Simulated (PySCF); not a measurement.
Run record: geometry optimisation, `O=C(I)C(F)F`.

Method: PBE0-D3(BJ)/def2-SVP geometry optimisation, gas phase, def2 core potentials past Kr (PySCF 2.14.0). Start geometry: GFN2-xTB. The input is one job of a driver script: a line of settings, then coordinates in Å.

Input:
```
{"job": {"xc": "PBE0", "basis": "def2-SVP", "d3": "d3bj", "grid": 1, "maxiter": 30, "shake": 0.01, "kind": "geom"}, "charge": 0, "multiplicity": 1}
O      1.245350     1.219200    -0.739520
C      0.784960     0.317910    -0.157980
I      2.014770    -1.094080     0.843550
C     -0.647480    -0.072340    -0.056610
F     -1.015270    -0.409040     1.196940
F     -1.470170     0.952430    -0.430070
H     -0.878190    -0.943180    -0.706230
```

Output:
```
step   0  E = -648.79509587  max force = 0.058170
step   1  E = -648.79808393  max force = 0.024857
step   2  E = -648.79945689  max force = 0.007167
step   3  E = -648.79988395  max force = 0.004802
step   4  E = -648.79990499  max force = 0.002183
step   5  E = -648.79994557  max force = 0.000220
step   6  E = -648.79994749  max force = 0.000136
optimisation converged
```

Energies in Eh; «max force» is the largest Cartesian gradient component in Eh/bohr.

Q: Give the first gradient maximum in eV/Å.

A: With 1 Eh/bohr = 51.422 eV/Å, 2.991 eV/Å.

Q: How much energy does the optimisation release, in kJ/mol?

A: E(step 0) − E(last step) = 0.004852 Eh, which is 12.7 kJ/mol.

Main results: final energy -648.79995 Eh after 6 steps; dipole 1.75 D.

Q: Where do the atoms end?

A: 0.073 Å rms from the input after alignment:
```
atom  x, y, z in Å
O1     1.3535    1.0968   -0.6984
C2     0.8255    0.2262   -0.1100
I3     1.9089   -1.2748    1.0242
C4    -0.6961   -0.0184   -0.0969
F5    -1.1274   -0.1380    1.1638
F6    -1.2994    1.0214   -0.6742
H7    -0.9243   -0.9446   -0.6565
```

The run took 32 s of wall time on an Arm Neoverse V1 with one thread, shared host with 32 logical CPUs at a one-minute load of 17, and the process peaked at 0.42 GiB of memory.
Labels such as C1 count atoms from 1, the log's own numbers from 0.
